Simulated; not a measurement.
Values are calculated unless marked as measured or tabulated.
Ca+, configuration [Ne] 3s2 3p5.75 4s1 4f0.25 (fractional occupations, a model configuration). Level of theory: Dirac Kohn-Sham, PBE, spin-unpolarised, spherical densities, finite nucleus; open shells fill j = l - 1/2 first; Fermi nuclear charge, rms radius 3.4776 fm (a radial shooting solver on a logarithmic mesh with Libxc functionals).

Normalised radial functions P(r) = r R(r) (large component), r in bohr:

| r | 3p1/2 | 3p3/2 |
|---|---|---|
| 0.006262 | 0.0037 | 0.0032 |
| 0.00729 | 0.0049 | 0.0043 |
| 0.008487 | 0.0064 | 0.0057 |
| 0.00988 | 0.0085 | 0.0077 |
| 0.0115 | 0.0112 | 0.0102 |
| 0.01328 | 0.0145 | 0.0134 |
| 0.01546 | 0.0190 | 0.0177 |
| 0.018 | 0.0249 | 0.0234 |
| 0.02096 | 0.0325 | 0.0308 |
| 0.0244 | 0.0423 | 0.0403 |
| 0.0284 | 0.0548 | 0.0525 |
| 0.03307 | 0.0706 | 0.0679 |
| 0.0385 | 0.0902 | 0.0872 |
| 0.04481 | 0.1144 | 0.1111 |
| 0.05217 | 0.1438 | 0.1400 |
| 0.06074 | 0.1786 | 0.1745 |
| 0.07071 | 0.2190 | 0.2146 |
| 0.08231 | 0.2644 | 0.2598 |
| 0.09583 | 0.3136 | 0.3089 |
| 0.1116 | 0.3640 | 0.3595 |
| 0.1299 | 0.4119 | 0.4079 |
| 0.1512 | 0.4521 | 0.4488 |
| 0.176 | 0.4778 | 0.4756 |
| 0.2049 | 0.4809 | 0.4802 |
| 0.2385 | 0.4531 | 0.4542 |
| 0.2777 | 0.3870 | 0.3903 |
| 0.3207 | 0.2847 | 0.2901 |
| 0.3734 | 0.1347 | 0.1422 |
| 0.4346 | -0.0531 | -0.0439 |
| 0.506 | -0.2659 | -0.2558 |
| 0.5891 | -0.4847 | -0.4744 |
| 0.6858 | -0.6862 | -0.6769 |
| 0.7983 | -0.8461 | -0.8386 |
| 0.9294 | -0.9418 | -0.9369 |
| 1.082 | -0.9603 | -0.9584 |
| 1.26 | -0.9026 | -0.9035 |
| 1.466 | -0.7833 | -0.7864 |
| 1.707 | -0.6271 | -0.6315 |
| 1.987 | -0.4616 | -0.4665 |
| 2.314 | -0.3108 | -0.3152 |
| 2.693 | -0.1898 | -0.1933 |
| 3.135 | -0.1040 | -0.1064 |
| 3.65 | -0.0504 | -0.0518 |
| 4.249 | -0.0211 | -0.0218 |
| 4.947 | -0.0074 | -0.0077 |
| 5.759 | -0.0022 | -0.0023 |
| 6.705 | -0.0005 | -0.0005 |
| 7.743 | -0.0001 | -0.0001 |
| 9.014 | 0.0000 | 0.0000 |
| 10.49 | 0.0000 | 0.0000 |
| 12.22 | 0.0000 | 0.0000 |
| 14.22 | 0.0000 | 0.0000 |
| 16.56 | 0.0000 | 0.0000 |
| 19.27 | 0.0000 | 0.0000 |
| 22.44 | 0.0000 | 0.0000 |
| 26.12 | 0.0000 | 0.0000 |
| 30.41 | 0.0000 | 0.0000 |
| 35.4 | 0.0000 | 0.0000 |

3p1/2: eigenvalue -38.149 eV, 1 radial node at r = 0.417 bohr, <r> = 1.25 bohr, 90 % of the charge inside 1.92 bohr. 3p3/2: eigenvalue -37.755 eV, 1 radial node at r = 0.420 bohr, <r> = 1.26 bohr, 90 % of the charge inside 1.93 bohr.

Run time: the run behind this needed 0.11 s (wall time) on one thread (processor not recorded).
